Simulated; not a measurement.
Tuning the range parameter of LC-ωPBE so that −HOMO meets the ionisation energy; basis def2-SVP. System: InEt2Br (C₄H₁₀BrIn). The state is a singlet with charge 0. Geometry: PBE0-D4/def2-SVP. The ionised state is a doublet.

Geometry of the singlet:

```csv
atom,x (Å),y (Å),z (Å)
In1,0.022,0.024,0.032
C2,1.133,-1.772,-0.454
C3,2.594,-1.736,-0.031
H4,1.020,-1.949,-1.537
H5,0.590,-2.592,0.048
H6,3.091,-2.702,-0.227
H7,3.161,-0.963,-0.572
H8,2.705,-1.516,1.042
C9,-1.762,1.092,-0.583
C10,-2.326,2.026,0.478
H11,-2.501,0.343,-0.909
H12,-1.466,1.647,-1.490
H13,-3.180,2.604,0.087
H14,-2.682,1.477,1.363
H15,-1.572,2.745,0.834
Br16,1.172,1.271,1.920
```

In the def2 sets In takes a core potential; there is no spin–orbit coupling.

```tsv
ω (1/bohr)	HOMO (eV)	LUMO (eV)	vertical IE (eV)	HOMO + IE (eV)
0.1	-7.25	-0.55	8.42	1.17
0.15	-7.83	-0.08	8.57	0.73
0.2	-8.32	0.24	8.74	0.42
```

(1) Estimate the row for 0.3 bohr⁻¹.

(2) Where does the tuning condition hold?

Answers

(1) 
| ω (1/bohr) | HOMO (eV) | LUMO (eV) | vertical IE (eV) | HOMO + IE (eV) |
| --- | --- | --- | --- | --- |
| 0.3 | -9.07 | 0.60 | 9.06 | -0.01 |

(2) Near ω = 0.30 bohr⁻¹, by linear interpolation.

Run times: 8 timed runs behind this (inputs of 16 atoms) needed 3.4 to 12 s of wall time each (median 7.1 s), on 2 threads of AMD EPYC 7R13. Launch command: `dft run in.yaml --threads 2 --pin off --events-out ev --progress --plain --max-ram 22528MiB --backend cpu`. The hosts were shared, so the times are rough. The program was a development build.
